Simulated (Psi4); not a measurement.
Input for Psi4 (dimethylsilane with one C–H bond stretched to twice its length, held in a spin-restricted closed shell; no broken-symmetry solution was tried):
```
memory 2 GB

molecule mol {
0 1
  Si    0.035461   -0.433480   -0.370373
  C     1.457530    0.738733    0.087122
  C    -1.522904    0.060402    0.595673
  H     0.407409   -1.814471   -0.032555
  H    -0.230713   -0.345479   -1.812943
  H     1.215766    1.770295   -0.153907
  H     2.365254    0.481517   -0.450450
  H     1.682822    0.695107    1.149198
  H    -2.356130   -0.593044    0.355159
  H    -1.827838    1.077587    0.365422
  H    -1.198661   -0.055603    2.741382
}

set basis sto-3g
set reference rks

energy('blyp')
print_variables()
```

Problem. What number of basis functions does BLYP/STO-3G run with Psi4 1.11 give?

Solution. 27

Problem. Give the nuclear repulsion energy of this geometry, which doesn't depend on the functional or basis.

Solution. 110.8699 Eh

Problem. Estimate the total energy that BLYP/STO-3G returns for this input.

Solution. -365.9445 Eh

Problem. Predict the dipole moment from BLYP/STO-3G.

Solution. 0.87 D
